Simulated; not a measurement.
Reactions of H7NSSi2, SMILES `N[SiH]([SiH3])S`.

Calculated with an electronic-structure code (gas phase, PBE0-D4/def2-TZVP geometries, no zero-point term in ΔE). CCSD(T)/CBS is the MP2 limit (def2-TZVPP, def2-QZVPP) plus CCSD(T) − MP2 in def2-TZVPP, frozen cores. This one scheme is used for every species. One conformer a species, not always the lowest.

Order these by ΔE at CCSD(T)/CBS, lowest first. (An estimate is asked.)
A. `N[SiH]([SiH3])S` + CH₃NH₂ → `CN[SiH](N)S` + SiH₄
B. `N[SiH]([SiH3])S` + `BN` → `BN[SiH]([SiH3])S` + NH₃
C. `N[SiH]([SiH3])S` + H₂ → `[SiH3][SiH2]S` + NH₃
D. `N[SiH]([SiH3])S` + `O[SiH3]` → `N[SiH]([SiH3])O[SiH3]` + H₂S
E. `N[SiH]([SiH3])S` + CH₃NH₂ → `NC[SiH]([SiH3])S` + NH₃
F. `N[SiH]([SiH3])S` + `O[Si]1(Cl)CO1` → `[SiH3]O[Si]1(Cl)CO1` + `N[SiH2]S`
G. `N[SiH]([SiH3])S` + H₂O → `N[SiH](O)S` + SiH₄
H. `N[SiH]([SiH3])S` + `C=N` → `C=N[SiH](N)[SiH3]` + H₂S

G (-26.8 kcal/mol), F (-24.9 kcal/mol), A (-18.4 kcal/mol), D (-13.7 kcal/mol), B (-0.3 kcal/mol), H (+4.9 kcal/mol), C (+7.4 kcal/mol), E (+12.7 kcal/mol).

Largest T1 diagnostic: 0.013, for `BN[SiH]([SiH3])S`.

Wall times of runs on species here: PBE0-D4/def2-TZVP relaxation (20 runs), 0.15 s to 2.1 min each. They ran on 2 to 4 threads of various AMD EPYC, Arm Neoverse and Intel Xeon processors (where recorded), plus one NVIDIA H100 GPU for 2 of the runs. Some shared hosts and GPUs; development build.
